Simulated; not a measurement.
The numbers below are computed, except where a source is named.
Ionisation of the radon ion Rn+, [Hg] 6p5, to Rn2+, [Hg] 6p4, under several functionals. Scalar-relativistic Kohn-Sham, spin-unpolarised, spherical densities, finite nucleus; a radial shooting solver on a logarithmic mesh with Libxc functionals.

functional,E(Rn+) (hartree),Exc (hartree),IE (eV),-e(HOMO) (eV),<r> HOMO (bohr),IE error (eV)
Wu-Cohen GGA,-23545.5090,-417.6958,20.445,15.994,2.342,+1.455
exchange-only r2SCAN,-23544.4673,-414.4133,19.718,15.349,2.356,+0.728
r2SCAN,-23549.7663,-419.7799,20.693,16.275,2.339,+1.703
BLYP,-23548.0908,-420.2477,20.220,15.774,2.356,+1.230
exchange-only LDA,-23525.7260,-397.9016,19.306,14.882,2.365,+0.316

NIST Atomic Spectra Database: 19.0 eV (theoretical). Closest: exchange-only LDA. The Delta-SCF values span 1.39 eV, the total energies 24.04 hartree. The highest occupied level is 6p. Spin polarisation and multiplet splitting are left out, so open shells lie too high by an amount that depends on their filling. Spin-orbit splitting is averaged out at the scalar-relativistic level.

Beside tabulated values, note that spin-unpolarised runs miss the spin-polarisation part of the exchange energy of open shells, and scalar-relativistic runs lack spin-orbit coupling.

Run times: 10 timed runs behind this took 0.19 to 0.22 s of wall time each (median 0.21 s), on one thread (processor not recorded).
